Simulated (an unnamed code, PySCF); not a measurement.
Gas-phase reaction (SMILES): C=CB(C=C)N(C)C [N-bis(ethenyl)boranyl-N-methylmethanamine] + O (H2O) -> C=CB(O)C=C [bis(ethenyl)borinic acid] + CNC; water cleaves one B-N bond, a model of a ligand-exchange step.

Geometries: B3LYP-D3(BJ)/def2-TZVP minima from the unnamed code, one conformer each, not searched for the lowest. Cores are frozen in the correlated levels unless marked. Spin-orbit coupling is left out. Non-relativistic. CBS(X,Y): correlation extrapolated as X^-3; Hartree-Fock from the larger set. [CCSD(T)-MP2]/basis is that difference in the basis named. Unstable Hartree-Fock reference: C=CB(O)C=C. Thermal terms are rigid-rotor harmonic-oscillator values from B3LYP-D3(BJ) frequencies (unnamed code or PySCF) at 298.15 K and 1 atm. 1 Eh = 627.5095 kcal/mol.

| species | E, RI-MP2/CBS(aug-cc-pVTZ,aug-cc-pVQZ)+[CCSD(T)-MP2]/aug-cc-pVTZ (unnamed code) (Eh) | E, PBE0-D4/def2-TZVPD (unnamed code + dftd4) (Eh) | H - E (Eh) |
|---|---|---|---|
| C=CB(C=C)N(C)C | -315.03445 | -315.18988 | 0.18410 |
| O (H2O) | -76.37791 | -76.38102 | 0.02495 |
| C=CB(O)C=C | -256.41101 | -256.51977 | 0.11248 |
| CNC | -135.00124 | -135.05161 | 0.09743 |

Work out ΔE and ΔH at 298.15 K at the first level, then ΔH at the second.


1. ΔE = [(-256.41101) + (-135.00124)] - [(-315.03445) + (-76.37791)] = 0.00011 Eh = 0.1 kcal/mol at RI-MP2/CBS(aug-cc-pVTZ,aug-cc-pVQZ)+[CCSD(T)-MP2]/aug-cc-pVTZ.
2. The terms H - E add up to 0.00086 Eh, so ΔH = (0.00011 + (0.00086))×627.5095 = 0.6 kcal/mol.
3. At PBE0-D4/def2-TZVPD the same steps give ΔE = -0.3 and ΔH = 0.2 kcal/mol, a shift of -0.4 from the first level.
4. These values are not checked against measurement here, since the tables used lack a sound gas-phase enthalpy of formation for at least one species.
